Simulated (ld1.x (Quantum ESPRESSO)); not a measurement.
Pseudopotential generation for Pa: TM, PBE, scalar-relativistic.

```json
{
 "Element": "Pa",
 "Generator": "ld1.x (Quantum ESPRESSO) 7.5",
 "Type": "norm-conserving Troullier–Martins (Kleinman–Bylander form)",
 "Functional": "PBE",
 "Relativity": "scalar-relativistic",
 "Frozen core": "[Rn]",
 "Valence charge": "5",
 "Reference configuration": "5f1 6d2 7s2 7p0",
 "Partial waves": "7s (bound): rc 2.85 bohr; 7p (bound, empty): rc 3.75 bohr; 5f (bound): rc 1.55 bohr; 6d (bound): rc 4.15 bohr",
 "Local potential": "the d channel",
 "Core correction": "none"
}
```

(1) Estimate the cutoffs (Ry, on a coarse ladder) from which the occupation-weighted sum of valence levels, in a spherical-Bessel basis at the reference potential, stays within 10 and 1 mRy of its value at 400 Ry.

(2) Does the potential have ghost states?

(3) Which valence shell sets the plane-wave cutoff?

## Answers

(1) 90 Ry and 100 Ry.

(2) Ghost state, extra bound levels that the all-electron valence spectrum of the same l lacks: s at -9.1 eV. A true bound ghost makes a file unfit for plane-wave use. The logarithmic derivative shows an extra or strongly shifted pseudo pole above the reference energy (p near 0.10 Ry).

(3) 5f: its level needs 100 Ry to come within 1 mRy, against 18 Ry for 7s.

Its largest configuration-test error is +1113 meV (5f2 6d0 7s0 7p0), which is poor. 4 of 7 tests not solved or not reliable. Not counted: 5f2 6d1 7s2 7p0 (solver errors, printed error -110 eV); 5f3 6d0 7s2 7p0 (solver errors, printed error -101 eV); 5f2 6d0 7s2 7p1 (solver errors, printed error -91.7 eV); 1 more.

The calculation behind this took 3.2 s on one thread (processor not recorded).
